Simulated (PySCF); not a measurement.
Isomers of C7H14O2Si, one GFN2-xTB conformer each. Single-point energies are computed at PBE0/pcSseg-1 (PySCF, gas phase, no added dispersion term), electronic only.

Question: Rank them by PBE0/pcSseg-1 energy, lowest first (kJ/mol).
A. `[CH3:1][C:2]#[C:3][CH2:4][SiH2:5][O:6][C@@H:7]([CH3:8])[CH2:9][OH:10]` with C3–C4–Si5–O6 59°, C4–Si5–O6–C7 -61°, Si5–O6–C7–C8 103°, O6–C7–C9–O10 -55°, C7–C9–O10–H 44°
B. `[CH3:1][CH2:2][O:3][C@H:4]1[CH:5]=[C:6]([O:7][CH3:8])[CH2:9][SiH2:10]1` with C1–C2–O3–C4 176°, C2–O3–C4–C5 166°, C5–C6–O7–C8 3°
C. `[CH3:1][CH:2]([CH3:3])[O:4][C@@H:5]1[CH2:6][C@:7]1([SiH3:8])[CH:9]=[O:10]` with C1–C2–O4–C5 72°, C2–O4–C5–C6 -102°, C6–C7–C9–O10 150°
D. `[CH3:1][C:2](=[O:3])[C@@:4]([CH3:5])([CH:6]=[O:7])[CH2:8][CH2:9][SiH3:10]` with C1–C2–C4–C5 168°, C2–C4–C6–O7 76°, C2–C4–C8–C9 175°, C4–C8–C9–Si10 174°
E. `[CH3:1][C:2](=[O:3])[C@H:4]1[CH2:5][O:6][Si:7]([CH3:8])([CH3:9])[CH2:10]1` with C1–C2–C4–C5 73°, C2–C4–C5–O6 78°, C4–C5–O6–Si7 28°, C5–O6–Si7–C8 -128°, O6–Si7–C10–C4 -17°
F. `[CH3:1][O:2][C@H:3]([SiH2:4][CH:5]=[C:6]=[O:7])[CH:8]([CH3:9])[CH3:10]` with C1–O2–C3–Si4 -94°, O2–C3–Si4–C5 152°, C3–Si4–C5–C6 -9°, O2–C3–C8–C9 -62°
G. `[CH3:1][O:2][CH2:3][C:4](=[O:5])/[CH:6]=[CH:7]/[SiH:8]([CH3:9])[CH3:10]` with C1–O2–C3–C4 70°, O2–C3–C4–O5 -149°, C3–C4–C6–C7 -174°, C6–C7–Si8–C9 121°

Answer: E (0.0), D (219.4), G (232.5), A (265.2), F (275.2), B (287.4), C (309.9).

As drawn, the lowest has an Si–O bond, which the highest lacks; the highest has a three-membered ring, which the lowest lacks. Neighbours about 10 kJ/mol apart or less (CC#CC[SiH2]O[C@@H](C)CO and CO[C@H]([SiH2]C=C=O)C(C)C) can change places with a better method, another conformer or zero-point energy. GFN2-xTB itself gives, in the same order: 0.0, 145.6, 251.6, 103.2, 175.6, 160.5, 166.0. Both levels put the same isomer lowest; measured from each level's own lowest isomer, the values differ by up to 162.0 kJ/mol (CC#CC[SiH2]O[C@@H](C)CO: 103.2 against 265.2).

Question: Which frontier levels, dipoles and rotational constants go with these structures?

Answer: 
| SMILES | HOMO (eV, PBE0/pcSseg-1) | LUMO (eV) | dipole (D) | A, B, C (MHz) |
| --- | --- | --- | --- | --- |
| CC(=O)[C@H]1CO[Si](C)(C)C1 | -7.23 | -0.53 | 2.56 | 2047, 841.2, 737.1 |
| CC(=O)[C@@](C)(C=O)CC[SiH3] | -7.38 | -1.63 | 1.77 | 1728, 606.2, 592.7 |
| COCC(=O)/C=C/[SiH](C)C | -7.02 | -1.94 | 2.02 | 1899, 465.2, 423.3 |
| CC#CC[SiH2]O[C@@H](C)CO | -7.04 | 0.58 | 2.56 | 1452, 689.3, 516.4 |
| CO[C@H]([SiH2]C=C=O)C(C)C | -7.06 | -0.90 | 0.66 | 1280, 808.2, 654.0 |
| CCO[C@H]1C=C(OC)C[SiH2]1 | -6.45 | 0.73 | 0.87 | 1948, 615.9, 497.4 |
| CC(C)O[C@@H]1C[C@]1([SiH3])C=O | -7.33 | -0.62 | 4.35 | 2149, 578.9, 530.8 |

Run times: 7 timed runs behind this (PBE0/pcSseg-1 NMR shielding; inputs of 24 atoms) needed 66 s to 3.3 min of wall time each (median 1.9 min), on one thread of various Arm Neoverse and Intel Xeon processors. The hosts were shared, so the times are rough.
